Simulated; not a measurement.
Consider the formal exchange of groups at a Ge–C bond: `[CH3][GeH]([F])[CH2]F` + `C=[CH][GeH3]` → `[CH3][GeH]([F])[GeH3]` + `C=CCF`.

Program: an electronic-structure code. Geometries: PBE0-D4/def2-TZVP. ΔE: electronic, gas phase. CCSD(T)/CBS is the MP2 limit (def2-TZVPP, def2-QZVPP) plus CCSD(T) − MP2 in def2-TZVPP, frozen cores. This one scheme is used for every species. DFT in def2-TZVPP. For Ge outer-core shells are correlated without core-valence functions, which leaves a few kJ/mol of doubt a bond. Scalar relativity is left out up to krypton. One conformer a species, not always the lowest.

| level | ΔE (kcal/mol) | difference from CCSD(T)/CBS |
| --- | --- | --- |
| ωB97X-V | -10.7 | -0.6 |
| ωB97M-V | -10.8 | -0.7 |
| PBE | -12.7 | -2.6 |
| r2SCAN | -12.1 | -2.0 |
| PBE0 | -12.7 | -2.6 |
| CCSD(T)/def2-TZVPP | -9.5 | 0.6 |
| HF/def2-QZVPP | -11.2 | -1.1 |
| MP2/def2-QZVPP | -9.4 | 0.7 |
| SCS-MP2/def2-QZVPP | -9.1 | 1.0 |
| CCSD/CBS(def2) | -10.4 | -0.3 |
| CCSD(T)/CBS | -10.1 | 0 |

Largest T1 diagnostic among the species: 0.012.

In def2-TZVPP, CCSD(T) changes the Hartree–Fock value by +1.4 kcal/mol (the triples alone add +0.3 kcal/mol) and MP2 changes it by +2.0 kcal/mol.

CCSD(T)/CBS has its own doubt, a few kJ/mol and more with outer-core shells, so smaller differences from it don't rank the levels.

Wall-clock times of runs on species here (9 to 11 atoms): PBE0-D4/def2-TZVPP single point (4 runs), 2.4 to 6 s each on 2 to 4 threads; PBE0-D4/def2-TZVP vibrational analysis (2 runs), 89 s to 2 min each on 2 threads. They ran on AMD EPYC 7R13 or Arm Neoverse V1 (where recorded). Some hosts were shared, and the program was a development build.
